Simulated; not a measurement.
# Strength of the O–Ge bond: C2H8GeO → C2H5O + GeH3

Species: C2H8GeO `CC[O][GeH3]`, singlet; C2H5O `CC[O]`, doublet; GeH3 `[GeH3]`, doublet. 

Shapes, held fixed at every level: PBE0-D4/def2-TZVP. Flexible molecules stand in one conformer, not always the lowest. Programs: an electronic-structure code. The zero-point and thermal change to 298 K, harmonic and unscaled (PBE0-D4/def2-TZVP), is -18.8 kJ/mol.

```json
{"level": "HF/def2-TZVPP", "kind": "Hartree–Fock", "ΔH(298 K) (kJ/mol)": "+239.5", "less CCSD(T)/def2-TZVPP": "-132.8", "core time (sum over the molecules)": "–"}
{"level": "B3LYP-D4/def2-TZVPP", "kind": "global hybrid", "ΔH(298 K) (kJ/mol)": "+346.2", "less CCSD(T)/def2-TZVPP": "-26.1", "core time (sum over the molecules)": "49 s"}
{"level": "r2SCAN0-D4/def2-TZVPP", "kind": "global hybrid", "ΔH(298 K) (kJ/mol)": "+336.3", "less CCSD(T)/def2-TZVPP": "-36.0", "core time (sum over the molecules)": "55 s"}
{"level": "wB97M-V/def2-TZVPP", "kind": "range-separated hybrid", "ΔH(298 K) (kJ/mol)": "+362.0", "less CCSD(T)/def2-TZVPP": "-10.3", "core time (sum over the molecules)": "2 min"}
{"level": "B2PLYP/def2-TZVPP", "kind": "double hybrid", "ΔH(298 K) (kJ/mol)": "+359.8", "less CCSD(T)/def2-TZVPP": "-12.5", "core time (sum over the molecules)": "50 s"}
{"level": "CCSD(T)/def2-SVP", "kind": "coupled cluster or CI", "ΔH(298 K) (kJ/mol)": "+353.2", "less CCSD(T)/def2-TZVPP": "-19.1", "core time (sum over the molecules)": "54 s"}
{"level": "CCSD/def2-TZVPP", "kind": "coupled cluster or CI", "ΔH(298 K) (kJ/mol)": "+361.3", "less CCSD(T)/def2-TZVPP": "-11.0", "core time (sum over the molecules)": "–"}
{"level": "CCSD(T)/def2-TZVPP", "kind": "coupled cluster or CI", "ΔH(298 K) (kJ/mol)": "+372.3", "less CCSD(T)/def2-TZVPP": "0.0", "core time (sum over the molecules)": "19 min"}
```

The highest level, CCSD(T)/def2-TZVPP, gives ΔH(298 K) = +372.3 kJ/mol; the levels span +239.5 to +372.3. The column of differences is taken from that level and isn't an error. Hartree–Fock misses the correlation of the pair that is broken and comes out low. No measured value is set beside it here. Open shells run unrestricted. Relativity is left out for Ge. Outer-core shells of Ge are correlated, in sets that cover them unevenly. CCSD(T)/def2-TZVPP lies outside the range of all other levels here, so it shouldn't be taken on trust. Core time is wall time times threads, on shared x86 and Arm servers, and rough.

Time and hardware: 21 timed runs behind this (inputs of 4 to 12 atoms) took 0.75 s to 4.1 min of wall time each (median 7 s), on 2 to 4 threads of Arm Neoverse V1 (where recorded). Among them: B3LYP-D4/def2-TZVPP single point (3 runs), 0.95 to 13 s each; r2SCAN0-D4/def2-TZVPP single point (3 runs), 1.3 to 14 s each; CCSD(T)/def2-SVP single point (3 runs), 0.75 to 9.5 s each; wB97M-V/def2-TZVPP single point (3 runs), 2.7 to 32 s each; CCSD(T)/def2-TZVPP single point (3 runs), 2.8 s to 4.1 min each; PBE0-D4/def2-TZVP vibrational analysis (3 runs), 6.5 s to 2.9 min each. The times give a sense of scale, and aren't a controlled comparison. Some hosts were shared with other jobs. The program was a development build.
